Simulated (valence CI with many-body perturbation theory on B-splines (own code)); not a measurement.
**Md¹⁹⁺: electric-dipole lines**

Method: configuration interaction combined with many-body perturbation theory (CI+MBPT): four valence electrons over a frozen Dirac-Fock core [Xe] 4f14 5d10, radial functions for each j: 7 s, 7 p, 7 d, 7 f, 4 g, 2 h, with the one-electron correlation potential Σ1, the two-electron term Σ2, the three-electron term Σ3, Breit, model QED; selected CI, second order for the rest, scaled by the run's own slope (own B-spline code, finite nucleus).

No measured levels were compared; by estimate terms of the open shell hold to a few per cent of their energy, and close levels can change places; configurations with another count of f electrons can be misplaced by thousands of cm⁻¹.

Lines 151 to 200 of 570 in falling wavelength, among levels below 441310 cm⁻¹, chosen from the strongest by gf and those to the six lowest levels. Wavelengths and rates use the calculated energies, so an error of 2000 cm⁻¹ moves a line at 49.92 nm by 1 % and its rate by three times that or more. Electric multipoles are in the length gauge, E1 and E2 with the static RPA response of the core. Weak lines are less certain than strong ones. Lines between different terms over intervals too small for the method are left out, as are lines whose strength nearly cancels. Where a level lies close to another of its J and parity, the split of strength between their lines is uncertain. The highest levels of a list are the least certain.

Levels are named by their leading jj configuration (3d3/2^4 stands for four electrons in 3d with j = 3/2), which in mixed levels can hold well under half, so a name can repeat and another be missing. Letters in brackets count levels of one name in rising energy.

| λ vac (nm) | Upper | Lower | A (s⁻¹) | log gf | Branch % |
| --- | --- | --- | --- | --- | --- |
| 49.92 | (5f5/2 5f7/2^2 6s) J=6 [a] | (5f5/2 5f7/2 6s^2) J=5 | 2.84e+05 | -3.86 | 86.5 |
| 49.90 | (5f5/2^2 5f7/2^2) J=5 [d] | (5f5/2 5f7/2^2 6s) J=4 [c] | 7.91e+06 | -2.49 | 4.5 |
| 49.87 | (5f5/2^2 5f7/2^2) J=4 [c] | (5f5/2 5f7/2^2 6s) J=3 [a] | 1.69e+07 | -2.25 | 8.1 |
| 49.75 | (5f7/2^2 6s 6p1/2) J=5 [a] | (5f7/2 6s^2 6p1/2) J=4 | 7.30e+06 | -2.53 | 0.2 |
| 49.70 | (5f5/2^2 5f7/2^2) J=5 [d] | (5f5/2 5f7/2^2 6s) J=5 [b] | 6.50e+06 | -2.58 | 3.7 |
| 49.61 | (5f5/2 5f7/2^2 6s) J=5 [a] | (5f5/2 5f7/2 6s^2) J=5 | 3.03e+06 | -2.91 | 33.2 |
| 49.44 | (5f5/2^2 5f7/2 6s) J=5 [b] | (5f5/2^2 6s^2) J=4 | 1.03e+06 | -3.38 | 17.8 |
| 49.43 | (5f5/2 5f7/2^2 6s) J=3 [a] | (5f5/2 5f7/2 6s^2) J=3 | 2.14e+06 | -3.26 | 7.9 |
| 49.14 | (5f7/2^3 6s) J=3 | (5f7/2^2 6s^2) J=2 | 2.82e+07 | -2.15 | 5.4 |
| 49.10 | (5f5/2^3 5f7/2) J=5 [b] | (5f5/2^2 5f7/2 6s) J=4 [a] | 1.08e+07 | -2.37 | 16.0 |
| 49.09 | (5f5/2 5f7/2^2 6s) J=4 [a] | (5f5/2 5f7/2 6s^2) J=5 | 3.33e+06 | -2.97 | 9.1 |
| 49.05 | (5f5/2 5f7/2^2 6s) J=2 [b] | (5f5/2 5f7/2 6s^2) J=3 | 6.12e+06 | -2.96 | 21.2 |
| 49.03 | (5f5/2 5f7/2^2 6s) J=7 [b] | (5f5/2 5f7/2 6s^2) J=6 | 2.76e+07 | -1.83 | 78.7 |
| 49.00 | (5f5/2^2 6s 6p1/2) J=4 [a] | (5f5/2 5f7/2 6s^2) J=4 | 6.27e+05 | -3.69 | 0.2 |
| 48.94 | (5f5/2^3 5f7/2) J=6 [b] | (5f5/2^2 5f7/2 6s) J=6 [c] | 5.18e+06 | -2.62 | 5.4 |
| 48.75 | (5f5/2^2 5f7/2^2) J=8 [b] | (5f5/2^2 5f7/2 6s) J=7 [b] | 8.43e+06 | -2.29 | 29.8 |
| 48.75 | (5f7/2^3 6s) J=6 | (5f7/2^2 6s^2) J=6 | 5.92e+06 | -2.56 | 12.5 |
| 48.72 | (5f5/2 5f7/2^2 6s) J=3 [c] | (5f5/2 5f7/2 6s^2) J=2 | 1.77e+07 | -2.36 | 13.1 |
| 48.66 | (5f7/2^2 6s 6p1/2) J=5 [b] | (5f7/2 6s^2 6p1/2) J=4 | 6.78e+06 | -2.58 | 0.2 |
| 48.65 | (5f5/2^3 5f7/2) J=6 [b] | (5f5/2^2 5f7/2 6s) J=5 [c] | 6.56e+06 | -2.52 | 6.8 |
| 48.64 | (5f5/2^2 5f7/2^2) J=4 [c] | (5f5/2 5f7/2^2 6s) J=4 [a] | 8.44e+06 | -2.57 | 4.0 |
| 48.58 | (5f5/2 5f7/2^2 6s) J=4 [b] | (5f5/2 5f7/2 6s^2) J=4 | 2.01e+06 | -3.19 | 7.6 |
| 48.58 | (5f5/2^2 5f7/2 6s) J=3 [c] | (5f5/2^2 6s^2) J=2 | 2.08e+06 | -3.29 | 16.8 |
| 48.53 | (5f5/2^2 5f7/2^2) J=5 [d] | (5f5/2 5f7/2^2 6s) J=6 [b] | 1.34e+07 | -2.28 | 7.7 |
| 48.38 | (5f5/2^2 5f7/2 6s) J=4 [b] | (5f5/2^2 6s^2) J=4 | 2.56e+06 | -3.09 | 39.8 |
| 48.26 | (5f5/2 5f7/2^2 6s) J=1 [b] | (5f5/2^2 6s^2) J=0 | 1.23e+07 | -2.89 | 27.0 |
| 48.20 | (5f5/2 5f7/2^2 6s) J=5 [b] | (5f5/2 5f7/2 6s^2) J=4 | 5.63e+06 | -2.67 | 50.3 |
| 48.12 | (5f5/2 5f7/2^3) J=7 | (5f5/2 5f7/2^2 6s) J=6 [a] | 4.38e+06 | -2.64 | 18.4 |
| 48.09 | (5f5/2^2 5f7/2^2) J=4 [b] | (5f5/2^2 5f7/2 6s) J=5 [c] | 6.74e+06 | -2.68 | 9.7 |
| 48.02 | (5f5/2^2 5f7/2^2) J=4 [d] | (5f5/2 5f7/2^2 6s) J=4 [a] | 6.44e+06 | -2.70 | 0.3 |
| 47.95 | (5f5/2^2 5f7/2^2) J=5 [b] | (5f5/2^2 5f7/2 6s) J=4 [c] | 5.92e+06 | -2.65 | 6.7 |
| 47.92 | (5f5/2 5f7/2 6s 6p1/2) J=3 [b] | (5f5/2 6s^2 6p1/2) J=3 | 8.00e+06 | -2.71 | 0.2 |
| 47.90 | (5f5/2 5f7/2^2 6s) J=6 [b] | (5f5/2 5f7/2 6s^2) J=5 | 3.44e+06 | -2.81 | 44.5 |
| 47.82 | (5f5/2^2 5f7/2 6s) J=2 [c] | (5f5/2^2 6s^2) J=2 | 9.46e+05 | -3.79 | 6.9 |
| 47.70 | (5f5/2^2 5f7/2^2) J=4 [c] | (5f5/2^2 5f7/2 6s) J=3 [d] | 1.20e+07 | -2.43 | 5.7 |
| 47.65 | (5f5/2^2 6s 6p1/2) J=5 | (5f5/2 5f7/2 6s^2) J=6 | 7.40e+06 | -2.56 | 0.5 |
| 47.61 | (5f5/2 5f7/2^2 6s) J=3 [g] | (5f5/2 6s^2 6p1/2) J=2 | 1.05e+07 | -2.60 | 0.9 |
| 47.57 | (5f5/2^2 5f7/2^2) J=5 [d] | (5f5/2^2 5f7/2 6s) J=4 [d] | 6.04e+06 | -2.65 | 3.4 |
| 47.57 | (5f5/2^2 6s 6p1/2) J=4 [a] | (5f5/2 5f7/2 6s^2) J=5 | 1.32e+07 | -2.40 | 3.4 |
| 47.51 | (5f5/2^2 5f7/2 6s) J=4 [c] | (5f5/2^2 6s^2) J=4 | 9.11e+05 | -3.56 | 18.0 |
| 47.42 | (5f5/2 5f7/2^2 6s) J=3 [b] | (5f5/2 5f7/2 6s^2) J=3 | 7.99e+05 | -3.72 | 3.8 |
| 47.37 | (5f5/2^2 5f7/2^2) J=5 [d] | (5f5/2 5f7/2^2 6s) J=4 [a] | 9.61e+06 | -2.45 | 5.5 |
| 47.34 | (5f5/2 5f7/2^2 6s) J=3 [b] | (5f5/2 5f7/2 6s^2) J=4 | 3.01e+06 | -3.15 | 14.2 |
| 47.13 | (5f5/2 5f7/2^2 6s) J=5 [e] | (5f7/2^2 6s^2) J=4 | 9.02e+06 | -2.48 | 5.3 |
| 47.07 | (5f5/2 5f7/2^2 6s) J=5 [c] | (5f5/2 5f7/2 6s^2) J=4 | 4.70e+05 | -3.77 | 0.6 |
| 46.98 | (5f5/2 5f7/2^2 6s) J=2 [c] | (5f5/2 5f7/2 6s^2) J=3 | 1.65e+07 | -2.56 | 21.0 |
| 46.94 | (5f5/2^3 5f7/2) J=2 [a] | (5f5/2^3 6s) J=1 | 2.27e+07 | -2.43 | 38.3 |
| 46.89 | (5f5/2^2 5f7/2^2) J=5 [d] | (5f5/2 5f7/2^2 6s) J=5 [a] | 5.79e+06 | -2.68 | 3.3 |
| 46.82 | (5f5/2^3 5f7/2) J=6 [b] | (5f5/2^2 5f7/2 6s) J=6 [b] | 8.82e+06 | -2.42 | 9.2 |
| 46.82 | (5f5/2 5f7/2 6s 6p1/2) J=3 [a] | (5f7/2^2 6s^2) J=4 | 1.80e+07 | -2.38 | 1.4 |

**Question.** How does gf follow from A for the line at 48.72 nm?

**Answer.** gf = 1.4992 × (2J+1)_upper × A / σ², with σ = 205256 cm⁻¹ and 2J+1 = 7: gf = 0.00440.

Time and hardware: the run behind this took 6.8 min (wall time) on one thread of Intel Xeon at 2.3 GHz. The host was shared with other jobs, which can slow a run.
